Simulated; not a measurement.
Results of a calculation; reference values are marked as such.
Exchange energies: the exact (Fock) value of the Kohn-Sham orbitals and density-functional approximations, as 100 (|E| - |E exact|)/|E exact|, negative where the magnitude is too small. Species: Mg [Ne] 3s2; Rb19+ [Ar]; Dy65+ 1s1; Lu2+ [Xe] 4f14 6s1; Bh [Rn] 5f14 6d5 7s2. Level of theory: non-relativistic Kohn-Sham, exchange-only LDA, spin-polarised, spherical densities, point nucleus (a radial shooting solver on a logarithmic mesh with Libxc functionals). Every spin shell is full or empty, so the densities are truly spherical. Functionals are evaluated on that one density, not self-consistently.

[
 {"functional": "exact (hartree)", "Mg": "-15.8836", "Rb19+": "-74.7781", "Dy65+": "-20.6075", "Lu2+": "-281.962", "Bh": "-552.857"},
 {"functional": "LDA", "Mg": "-8.49", "Rb19+": "-6.71", "Dy65+": "-14.23", "Lu2+": "-3.81", "Bh": "-3.32"},
 {"functional": "PBEsol", "Mg": "-3.55", "Rb19+": "-2.95", "Dy65+": "-6.33", "Lu2+": "-1.66", "Bh": "-1.59"},
 {"functional": "revPBE", "Mg": "+0.16", "Rb19+": "-0.12", "Dy65+": "-0.63", "Lu2+": "-0.02", "Bh": "-0.26"},
 {"functional": "PW91", "Mg": "+0.08", "Rb19+": "-0.01", "Dy65+": "-1.80", "Lu2+": "+0.28", "Bh": "+0.03"},
 {"functional": "OPTX", "Mg": "+0.10", "Rb19+": "+0.55", "Dy65+": "-0.61", "Lu2+": "+1.98", "Bh": "+2.23"},
 {"functional": "WC", "Mg": "-1.56", "Rb19+": "-1.21", "Dy65+": "-4.04", "Lu2+": "-0.43", "Bh": "-0.55"},
 {"functional": "SOGGA", "Mg": "-3.60", "Rb19+": "-2.99", "Dy65+": "-6.56", "Lu2+": "-1.67", "Bh": "-1.60"},
 {"functional": "EV93", "Mg": "+1.94", "Rb19+": "+0.60", "Dy65+": "+3.69", "Lu2+": "-0.24", "Bh": "-0.58"},
 {"functional": "revTPSS", "Mg": "-0.14", "Rb19+": "-0.63", "Dy65+": "0.00", "Lu2+": "-0.69", "Bh": "-0.88"},
 {"functional": "TASK", "Mg": "-2.90", "Rb19+": "-2.73", "Dy65+": "0.00", "Lu2+": "-1.79", "Bh": "-1.62"}
]

Cost: 5 timed runs behind this took 0.07 to 0.53 s of wall time each (median 0.21 s), on one thread (processor not recorded).
